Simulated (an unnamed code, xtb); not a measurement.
**CH7BSiSn: which of two structures lies lower**

We compare a, a singlet given by its coordinates, with b, a singlet given by its coordinates. Both are isolated molecules in the gas phase, relaxed with PBE0-D3(BJ)/def2-SVP.

a (Å):

```yaml
atoms:
  - { symbol: C, position_ang: [1.4957, -0.9277, 1.2310] }
  - { symbol: B, position_ang: [0.1455, -1.4559, 0.8158] }
  - { symbol: Si, position_ang: [1.6321, 0.6629, 2.1433] }
  - { symbol: Sn, position_ang: [1.3975, 0.4641, -0.7294] }
  - { symbol: H, position_ang: [-0.8511, -0.7773, 0.9902] }
  - { symbol: H, position_ang: [0.0191, -2.5299, 0.2649] }
  - { symbol: H, position_ang: [0.5169, 1.0093, 3.0673] }
  - { symbol: H, position_ang: [2.9641, 1.0088, 2.7105] }
  - { symbol: H, position_ang: [2.3975, -1.5479, 1.1583] }
  - { symbol: H, position_ang: [1.4042, 1.7482, 0.9988] }
  - { symbol: H, position_ang: [3.1649, 0.5472, -0.5302] }
```

Close contacts (Å): C1–B2 1.51, C1–Si3 1.84, C1–Sn4 2.41, B2–Sn4 2.76, Si3–Sn4 2.89, C1–H9 1.10, B2–H5 1.22, B2–H6 1.21, Si3–H7 1.49, Si3–H8 1.49, Si3–H10 1.59, Sn4–H10 2.15, Sn4–H11 1.78.

b (Å):

```xyz
11

C     1.5501   -0.9877    0.1324
B     0.7054   -1.0940   -1.2663
Si   -0.8426    0.1895   -1.1517
Sn   -1.0364   -1.9801    0.2981
H     1.0120   -1.0373    1.1180
H     1.9941    0.0204    0.1771
H     2.3460   -1.7441    0.2011
H     0.1484   -2.3232   -1.2694
H     1.3512   -1.2830   -2.2779
H    -1.9050    0.3309   -2.1936
H    -0.6959    1.4339   -0.3381
```

Close contacts (Å): C1–B2 1.64, C1–Sn4 2.78, B2–Si3 2.01, B2–Sn4 2.50, Si3–Sn4 2.62, C1–H5 1.12, C1–H6 1.10, C1–H7 1.10, B2–H8 1.35, B2–H9 1.21, Si3–H10 1.49, Si3–H11 1.49, Sn4–H5 2.40, Sn4–H8 1.99.

Energies in hartree; the thermal terms are from PBE0-D3(BJ)/def2-SVP harmonic frequencies (ideal gas, rigid rotor, one conformer each, 298.15 K, 1 atm) and include the zero-point energy:

|  | a | b |
| --- | --- | --- |
| E, CCSD(T)/def2-SVP | −569.238124 | −569.238308 |
| E, MP2/def2-SVP | −569.159974 | −569.159565 |
| E, MP2/def2-TZVPP | −569.640281 | −569.636747 |
| zero-point energy | 0.068394 | 0.073830 |
| H(298 K) − E | 0.076272 | 0.081543 |
| G(298 K) − E | 0.036756 | 0.042502 |

Question: Correct the CCSD(T) difference for the basis set by the MP2 change, then work out ΔE, ΔE₀, ΔH and ΔG for a → b in kcal/mol (1 Eh = 627.51 kcal/mol) and the equilibrium ratio [b]/[a].

Answer: 1. Differences b − a: CCSD(T) −0.000184, MP2 in the small set +0.000409, MP2 in the large set +0.003534 Eh.
2. ΔE = −0.000184 + (+0.003534 − (+0.000409)) = +0.002941 Eh = +1.85 kcal/mol.
3. ΔE₀ = ΔE + ΔZPE = +0.002941 + (+0.005436) Eh = +5.26 kcal/mol.
4. ΔH = ΔE + (+0.005271) Eh = +5.15 kcal/mol.
5. ΔG = ΔE + (+0.005746) Eh = +5.45 kcal/mol, so ΔS = (ΔH − ΔG)/T = −4.2 J/(mol K).
6. kT = 0.9442 mEh, so K = [b]/[a] = exp(−ΔG/kT) = exp(−9.20) ≈ 1.0 × 10^−4.

The sums favour a, but ΔE leans on the basis-set step (CCSD(T) alone has the other sign or is under 1 kcal/mol), so the order isn't settled. An error of 1 kcal/mol in ΔG would change K by a factor of 5.4. PBE0-D3(BJ)/def2-SVP gave ΔE the other sign. Mirror images and further conformers aren't counted.

Other levels gave ΔE = −6.1 (PBE0-D3(BJ)/def2-SVP); +8.8 (HF/def2-SVP); +0.3 (MP2/def2-SVP); −0.1 (CCSD(T)/def2-SVP) kcal/mol. The correlated steps freeze 11 core orbitals; the filled d shell of Sn is correlated, in a basis made for valence electrons. Atoms past krypton carry core potentials in the def2 sets, without spin–orbit terms. Programs: unnamed code.

The unnamed code was a development build.
